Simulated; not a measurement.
C₂H₅S (SMILES [CH2]SC), doublet, geometry from GFN2-xTB.

The program was given this input:
Input:
```yaml
crystal:
  periodic: [false, false, false]
  atoms:
    - {symbol: C, position_ang: [0.00596101, 1.31810472, -0.60732876]}
    - {symbol: S, position_ang: [-0.17114785, 0.11511586, 0.58372680]}
    - {symbol: C, position_ang: [0.22202030, -1.37363243, -0.38519703]}
    - {symbol: H, position_ang: [0.71061926, 1.15790413, -1.39965789]}
    - {symbol: H, position_ang: [-0.22649668, 2.31627681, -0.29702164]}
    - {symbol: H, position_ang: [0.13226791, -2.22530445, 0.28055238]}
    - {symbol: H, position_ang: [-0.48349098, -1.45937936, -1.20603518]}
    - {symbol: H, position_ang: [1.23757816, -1.29818465, -0.76231178]}
basis:
  gaussian:
    orbitals: STO-3G
hamiltonian:
  xc: pbe
  dispersion: d3bj
magnetization: {spin_polarized: true, initial_magnetization: 1}
```

**Question.** Estimate the total energy that PBE-D3BJ/STO-3G returns for this input.

**Answer.** -471.6925 Eh

**Question.** What is the computed number of basis functions (PBE-D3BJ/STO-3G)?

**Answer.** 24

**Question.** What is the computed <S^2> (PBE-D3BJ/STO-3G)?

**Answer.** 0.752
